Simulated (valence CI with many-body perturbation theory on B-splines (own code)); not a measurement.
Results of a calculation; reference values are marked as such.
# Es18+: what each term of the Hamiltonian does

Method: configuration interaction combined with many-body perturbation theory (CI+MBPT): three valence electrons over a frozen Dirac-Fock core [Xe] 4f14 5d10, radial functions for each j: 8 s, 8 p, 9 d, 9 f, 6 g, 3 h, 2 i, with the one-electron correlation potential Σ1 (screened to all orders), the two-electron term Σ2, the three-electron term Σ3, Breit, model QED; selected single and double excitations, second order for the rest (own B-spline code, finite nucleus).

No measured spectrum was set against this ion. As an estimate, terms of the open shell hold to a few per cent of their energy, and close levels can change places; configurations with another count of f electrons can be misplaced by thousands of cm⁻¹. Core correlation moves these levels by up to 15000 cm⁻¹, and in measured spectra 5 to 20 % of such shifts remained as error; rates that hang on mixing are uncertain with them.

Each rung adds one term. CI alone is the Dirac-Coulomb CI over the frozen core; QED comes last and gives the full result, which names the levels. Energies are above (5f5/2 6s^2) J=5/2 on the same rung, in cm⁻¹. A blank means that the level has no clear partner on that rung.

Levels are named by their leading jj configuration (3d3/2^4 stands for four electrons in 3d with j = 3/2), which in mixed levels can hold well under half, so a name can repeat and another be missing. Letters in brackets count levels of one name in rising energy.

```
                      Level  CI alone     Σ1      Σ2    Σ3  Breit    QED    Full
         (5f7/2 6s^2) J=7/2     22830  +1002    +330   -23   -690   +103   23552
         (6s^2 6p1/2) J=1/2     38055  -2198  +13072   +82  +4645   +842   54498
         (5f5/2^2 6s) J=7/2    188680  +2406   -6995  +179  -2969  -3003  178298
         (5f5/2^2 6s) J=9/2    194338  +2510   -6344  +146  -3070  -3000  184580
         (5f5/2^2 6s) J=3/2    197733  +2463   -6646  +206  -2872  -2982  187902
         (5f5/2^2 6s) J=5/2    201598  +2399   -5656  +191  -2898  -2973  192660
(5f5/2 5f7/2 6s) J=11/2 [a]    210939  +3438   -6252  +158  -3711  -2906  201665
 (5f5/2 5f7/2 6s) J=9/2 [a]    213957  +3312   -5737  +170  -3537  -2912  205253
 (5f5/2 5f7/2 6s) J=7/2 [a]    214034  +3274   -5659  +191  -3498  -2896  205447
 (5f5/2 5f7/2 6s) J=9/2 [b]    221936  +3356   -5515   +68  -3626  -2936  213283
 (5f5/2 5f7/2 6s) J=7/2 [b]    223170  +3395   -5078  +188  -3539  -2904  215231
 (5f5/2 5f7/2 6s) J=5/2 [a]    224256  +3207   -6047  +116  -3366  -2934  215232
        (5f7/2^2 6s) J=13/2    224679  +3966   -6310  +160  -4093  -2858  215543
         (5f5/2^2 6s) J=1/2    228677  +2611   -7636  +252  -2834  -2952  218118
 (5f5/2 6s 6p1/2) J=5/2 [a]    218374   +488   +7413  -479  +1310  -2343  224763
 (5f5/2 5f7/2 6s) J=3/2 [a]    236098                 +166  -3384  -2902  226223
 (5f5/2 5f7/2 6s) J=5/2 [b]    236688  +3394   -6764  +116  -3382  -2851  227202
(5f5/2 5f7/2 6s) J=11/2 [b]    238368  +3679   -6821   +70  -3845  -2919  228534
         (5f7/2^2 6s) J=9/2    240269  +4356   -5259  +146  -4202  -2815  232495
```

The middle columns are the shifts that each term adds.

(1) How does the ionisation energy move along the ladder, and which term matters most?

## Answers

(1) CI alone 353.92, + Σ1 356.52, + Σ2 357.55, + Σ3 357.54, + Breit 357.59, + QED 357.67 eV. The largest step is Σ1, 2.60 eV. NIST lists 367 ± 19 eV (theoretical).

Cost: the run behind this took 3.5 min of wall time on one thread of Arm Neoverse V1. The host was shared with other jobs.
